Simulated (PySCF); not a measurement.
Work out the structure from these simulated measurements.

Formula: C5H8BN.

| Item | Value |
| --- | --- |
| 13C NMR | chemical shifts (computed TMS as zero) by class: 142.4 (2 C), 129.4 (1 C), 119.7 (2 C) ppm [GIAO KT2/pcSseg-1] |
| NMR, other nuclei | isotropic shieldings of nuclei other than C and H, by class: 114 (1 B), -17 (1 N) ppm [GIAO KT2/pcSseg-1] |
| Rotational structure | rotational constants A, B, C: 5.699, 2.548, 1.787 GHz [PBE0-D3(BJ)/def2-SVP] |
| Couplings | largest of the computed one-bond spin–spin couplings (means over like bonds): 13C–1H +196.3 (×2), 13C–1H +175.7 (×2), 13C–1H +173.0, 11B–1H +110.7 (×3), 13C–13C +63.3 (×2), 13C–13C +59.5 (×2), 15N–13C -10.8 (×2), 15N–11B -6.6 Hz [B3LYP/pcJ-1, spin–dipole term left out for some pairs] |
| UV, first state | lowest singlet excitation: 4.98 eV (249 nm, f = 0.152) [TDDFT wB97X-D/def2-SVPD] |
| 1H NMR | chemical shifts (computed TMS as zero) by class: 8.65 (2 H), 7.33 (1 H), 6.97 (2 H), 3.29 (3 H) ppm [GIAO KT2/pcSseg-1] |
| Polarisability | 83.7 au [wB97X-D/def2-SVPD] |
| Dipole | 6.75 D [wB97X-D/def2-SVPD] |
| XPS | B1s 193.4, C1s 291.4, C1s 291.4 (×2), C1s 292.0 (×2), N1s 406.7 eV [ΔSCF SCAN, pcX-2 on the ionised atom, pcseg-1 elsewhere, spin-free X2C] |
| Triplet | lowest triplet excitation (Tamm–Dancoff): 3.96 eV [TDA wB97X-D/def2-SVPD] |

Gas-phase values; electronic properties from PySCF, density fitting. Levels stand in brackets. The structure is a single PBE0-D3(BJ)/def2-SVP conformer in the gas phase; no vibrational or solvent corrections. NMR classes are plain means over equivalent atoms (diastereotopic ones count apart unless rotation or inversion swaps them), as if these changed places fast.

Task: Propose a structure and show how it fits.

Result: 5 carbons fall into 3 classes; from least to most shielded: carbon bonded to C, N and H (142.4 ppm, 2 C), carbon bonded to 2 C and H (129.4 ppm), carbon bonded to 2 C and H (119.7 ppm, 2 C). Hydrogen classes from least to most shielded: 2 H on 2 like atoms (carbon bonded to C, N and H) (8.65 ppm), 1 H on a carbon bonded to 2 C and H (7.33 ppm), 2 H on 2 like atoms (carbon bonded to 2 C and H) (6.97 ppm), 3 H on a boron bonded to N and 3 H (3.29 ppm, a mean of values up to 0.6 ppm apart in this geometry). The other shieldings belong to: 114 ppm, boron bonded to N and 3 H; -17 ppm, nitrogen bonded to B and 2 C. The couplings run between: +196.3 Hz, carbon bonded to C, N and H and its hydrogen (with 1 like pair); +175.7 Hz, carbon bonded to 2 C and H and its hydrogen (with 1 like pair); +173.0 Hz, carbon bonded to 2 C and H and its hydrogen; +110.7 Hz, boron bonded to N and 3 H and its hydrogen (with 2 like pairs); +63.3 Hz, carbon bonded to C, N and H and carbon bonded to 2 C and H (with 1 like pair); +59.5 Hz, carbon bonded to 2 C and H and carbon bonded to 2 C and H (with 1 like pair); -10.8 Hz, nitrogen bonded to B and 2 C and carbon bonded to C, N and H (with 1 like pair); -6.6 Hz, nitrogen bonded to B and 2 C and boron bonded to N and 3 H. The core levels belong to: B1s 193.4 eV, boron bonded to N and 3 H; C1s 291.4 eV, carbon bonded to 2 C and H; C1s 291.4 eV, carbon bonded to 2 C and H; C1s 292.0 eV, carbon bonded to C, N and H; N1s 406.7 eV, nitrogen bonded to B and 2 C. The hole state at 291.4 eV has ⟨S²⟩ = 0.82 against 0.75, so that value is less sure. The hole state at 291.4 eV has ⟨S²⟩ = 0.84 against 0.75, so that value is less sure. By its constants the optimised geometry is an asymmetric top. Structure: `[H]B([H])([H])<-n1ccccc1` (B(py)H3). The assignments are read from this structure; whether some other isomer fits the data as well wasn't checked.

Timing: 5 timed runs behind this (inputs of 15 atoms) took 72 s to 3.1 min of wall time each (median 2.1 min), on one thread of AMD EPYC. Of these: KT2/pcSseg-1 NMR shielding, 72 s; TDDFT wB97X-D/def2-SVPD, 1.7 min; B3LYP/pcJ-1 indirect spin-spin coupling, 2.1 min; PBE0-D3(BJ)/def2-SVP geometry optimisation, 3.1 min. This isn't a like-for-like benchmark. The hosts were shared with other jobs.
